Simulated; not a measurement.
Species: the polonium ion Po59+. Configuration: [Ar] 3d7 (the NIST ground configuration).

Calculated with a radial shooting solver on a logarithmic mesh with Libxc functionals: scalar-relativistic Kohn-Sham, exchange-only LDA, spin-polarised, spherical densities, point nucleus; open shells are filled with parallel spins first (spin-orbit coupling, left out, can overturn this in heavy ions).

Energy parts (eV):
total: -516394.59
kinetic: 598400.29
electron-nucleus: -1182415.70
Hartree: 74199.22
exchange: -6578.41

Orbitals (lengths in bohr, moments of r in powers of bohr; <r^-3> diverges for s and p1/2; r(max) is where P^2 peaks):
orbital  occ.  eigenvalue (eV)  <1/r>  <r^-3>       <r^4>    r(max)
1s up       1        -97106.96  105.3       -   3.132e-07  0.009478
1s down     1        -97106.41  105.3       -   3.132e-07  0.009477
2s up       1        -20633.70  24.83       -  0.00004394   0.05517
2s down     1        -20617.61  24.85       -  0.00004387   0.05515
2p up       3        -18172.43  21.61   32820  0.00003683   0.04613
2p down     3        -18158.84  21.62   32860  0.00003674   0.04610
3s up       1        -7581.637  9.539       -    0.001372    0.1529
3s down     1        -7563.130  9.525       -    0.001377    0.1530
3p up       3        -6871.785  8.621    8395    0.001479    0.1526
3p down     3        -6853.533  8.607    8365    0.001486    0.1527
3d up       5        -6236.219  8.078    1018    0.001050    0.1230
3d down     2        -6213.927  8.069    1016    0.001058    0.1231

The highest occupied level is 3d down at -6213.9 eV. Spin moment in Bohr magnetons: 3. Summed over all electrons, <r^2> = 0.4593 bohr^2, which gives a Langevin (diamagnetic) susceptibility term of -0.364 x 10^-6 cm^3/mol.

The calculation behind this needed 0.14 s (wall time) on one thread (processor not recorded).
